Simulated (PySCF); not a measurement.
Compound: C5H5F3.
Structure used (GFN2-xTB), in Å, numbered top down from 1:
```xyz
13
C5H5F3 angstrom
F      2.2067    0.5342   -1.7684
C      2.1774    0.2048   -0.4777
F      3.4055    0.1293    0.0177
C      1.0455   -0.0075    0.1863
F      1.1217   -0.3361    1.4912
C     -0.3046    0.0840   -0.3873
C     -1.3771   -0.8511    0.1141
C     -1.4328    0.5940    0.4747
H     -0.3000    0.3458   -1.4362
H     -2.0774   -1.2366   -0.6098
H     -1.1013   -1.5560    0.8833
H     -2.1719    1.2230    0.0044
H     -1.1960    0.8727    1.4898
```

The closed-shell ground state was solved at several levels (PySCF, density fitting, gas phase, non-relativistic).

```
              level  basis functions  HOMO (eV)  LUMO (eV)  gap (eV)  dipole (D)
        B3LYP/pcJ-1              266      -6.68       0.41      7.09        2.19
CAM-B3LYP/def2-SVPD              209      -8.37       1.14      9.51        2.37
```

Problem. Estimate the row for PBE0/pcSseg-1, a basis of 161 functions; the other rows only guide the guess.

Solution. HOMO -6.89 eV, LUMO 0.68 eV, gap 7.57 eV, dipole 2.16 D.

Problem. Over all these levels, which gives the widest orbital gap and which the narrowest?

Solution. CAM-B3LYP/def2-SVPD (range-separated hybrid) has the widest, 9.51 eV, and B3LYP/pcJ-1 (global hybrid, 20 % exact exchange) the narrowest, 7.09 eV. Functional and basis both differ between the two, so the spread mixes both effects.

Problem. How far do the dipole and the HOMO energy spread over the levels?

Solution. The dipole runs from 2.16 to 2.37 D (mean 2.24 D) and the HOMO from -8.37 to -6.68 eV.

One conformer stands for the species.

Wall time of the runs with 13 atoms in the input: PBE0/pcSseg-1 NMR shielding, 13 s; TDDFT CAM-B3LYP/def2-SVPD, 39 s; B3LYP/pcJ-1 indirect spin-spin coupling, 69 s. They ran on one thread (processor not recorded). Each time covers all that its run computed.
